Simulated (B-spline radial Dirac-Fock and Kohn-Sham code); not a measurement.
These are calculated numbers from a B-spline atomic structure program; the model is Dirac-Fock ΔSCF + Breit + QED. No correlation.

Q: Identify the element and charge state from the binding energies below (tabulated ground configuration; the least bound level is included).

| level | binding energy (eV) |
| --- | --- |
| 2s | 15600.9 |
| 2p1/2 | 14971.4 |
| 3s | 4667.9 |
| 3d3/2 | 3526.3 |
| 4p1/2 | 1760.4 |
| 4p3/2 | 1644.0 |
| 4f | 1190.3 |

A: Au³²⁺: Z = 79 with 47 electrons, [Kr] 4d10 4f1.

Q: Identify the element and charge state from the binding energies below (tabulated ground configuration; the least bound level is included).

```
level  binding energy (eV)
   1s              95786.0
   3s               4385.6
4p1/2                971.1
4f5/2                271.3
5p1/2                211.5
5d5/2                100.5
   6s                71.84
```

A: At⁵⁺: Z = 85 with 80 electrons, [Xe] 4f14 5d10 6s2. The hydrogen-like estimate √(E/Ry) = 83.9 for the K level lies 1.1 below Z (screening lowers it, relativity raises it); the outermost level, at 71.84 eV, fixes the charge.

Q: An atom or ion in its tabulated ground configuration has these computed binding energies (the last is its least bound level). Which is it?

```
level  binding energy (eV)
   2s               8751.9
   3s               2006.2
3p1/2               1806.9
4p3/2                329.9
4d3/2                198.1
5p1/2                61.63
   4f                40.17
```

A: Tb³⁺: Z = 65 with 62 electrons, [Xe] 4f8.
